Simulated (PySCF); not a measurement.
Isomers of CH12O2Si4.

All values: PBE0/pcSseg-1 (PySCF) at GFN2-xTB geometries, gas phase, one conformer each.

(1) Rank by dipole moment, lowest first.
A. `[OH:1][Si@@:2]([SiH3:3])([CH2:4][SiH3:5])[O:6][SiH3:7]` with H–O1–Si2–Si3 166°, O1–Si2–C4–Si5 56°, O1–Si2–O6–Si7 -177°
B. `[SiH3:1][CH2:2][SiH2:3][O:4][SiH2:5][O:6][SiH3:7]` with Si1–C2–Si3–O4 54°, C2–Si3–O4–Si5 -156°, Si3–O4–Si5–O6 -15°, O4–Si5–O6–Si7 -7°
C. `[CH3:1][O:2][Si@:3]([OH:4])([SiH3:5])[SiH2:6][SiH3:7]` with C1–O2–Si3–O4 62°, O2–Si3–O4–H 56°, O2–Si3–Si6–Si7 -29°

(2) Rank by the highest Hirshfeld charge on any atom, highest value first.
A. `[CH3:1][SiH2:2][Si@@:3]([OH:4])([SiH3:5])[O:6][SiH3:7]` with C1–Si2–Si3–O4 -70°, Si2–Si3–O4–H -67°, Si2–Si3–O6–Si7 -76°
B. `[CH3:1][O:2][Si@:3]([OH:4])([SiH3:5])[SiH2:6][SiH3:7]` with C1–O2–Si3–O4 62°, O2–Si3–O4–H 56°, O2–Si3–Si6–Si7 -29°
C. `[SiH3:1][CH2:2][SiH2:3][O:4][SiH2:5][O:6][SiH3:7]` with Si1–C2–Si3–O4 54°, C2–Si3–O4–Si5 -156°, Si3–O4–Si5–O6 -15°, O4–Si5–O6–Si7 -7°
D. `[OH:1][Si@@:2]([SiH3:3])([CH2:4][SiH3:5])[O:6][SiH3:7]` with H–O1–Si2–Si3 166°, O1–Si2–C4–Si5 56°, O1–Si2–O6–Si7 -177°

## Answers

(1) B (1.03 D), A (1.38 D), C (1.58 D).

(2) C (+0.464 e), D (+0.412 e), A (+0.387 e), B (+0.323 e).

All values together:

| SMILES | μ (D) | HOMO (eV) | LUMO (eV) | lowest IAO charge (e) | highest IAO charge (e) | lowest Hirshfeld charge (e) | highest Hirshfeld charge (e) |
| --- | --- | --- | --- | --- | --- | --- | --- |
| C[SiH2][Si@@](O)([SiH3])O[SiH3] | 1.14 | -7.33 | -0.82 | -0.891 (O) | +0.958 (Si) | -0.313 (O) | +0.387 (Si) |
| [SiH3]C[SiH2]O[SiH2]O[SiH3] | 1.03 | -8.34 | 0.15 | -0.891 (O) | +1.227 (Si) | -0.305 (O) | +0.464 (Si) |
| CO[Si@](O)([SiH3])[SiH2][SiH3] | 1.58 | -7.55 | -0.96 | -0.790 (O) | +0.948 (Si) | -0.311 (O) | +0.323 (Si) |
| O[Si@@]([SiH3])(C[SiH3])O[SiH3] | 1.38 | -7.78 | -0.03 | -0.890 (O) | +1.207 (Si) | -0.309 (O) | +0.412 (Si) |

Conformers: `[CH3:1][SiH2:2][Si@@:3]([OH:4])([SiH3:5])[O:6][SiH3:7]` with C1–Si2–Si3–O4 -70°, Si2–Si3–O4–H -67°, Si2–Si3–O6–Si7 -76°; `[SiH3:1][CH2:2][SiH2:3][O:4][SiH2:5][O:6][SiH3:7]` with Si1–C2–Si3–O4 54°, C2–Si3–O4–Si5 -156°, Si3–O4–Si5–O6 -15°, O4–Si5–O6–Si7 -7°; `[CH3:1][O:2][Si@:3]([OH:4])([SiH3:5])[SiH2:6][SiH3:7]` with C1–O2–Si3–O4 62°, O2–Si3–O4–H 56°, O2–Si3–Si6–Si7 -29°; `[OH:1][Si@@:2]([SiH3:3])([CH2:4][SiH3:5])[O:6][SiH3:7]` with H–O1–Si2–Si3 166°, O1–Si2–C4–Si5 56°, O1–Si2–O6–Si7 -177°.

Cost: 4 timed runs behind this (PBE0/pcSseg-1 NMR shielding; inputs of 19 atoms) took 29 to 46 s of wall time each, on one thread of Arm Neoverse V2 or Intel Xeon 6975P-C. The hosts were shared with other jobs.
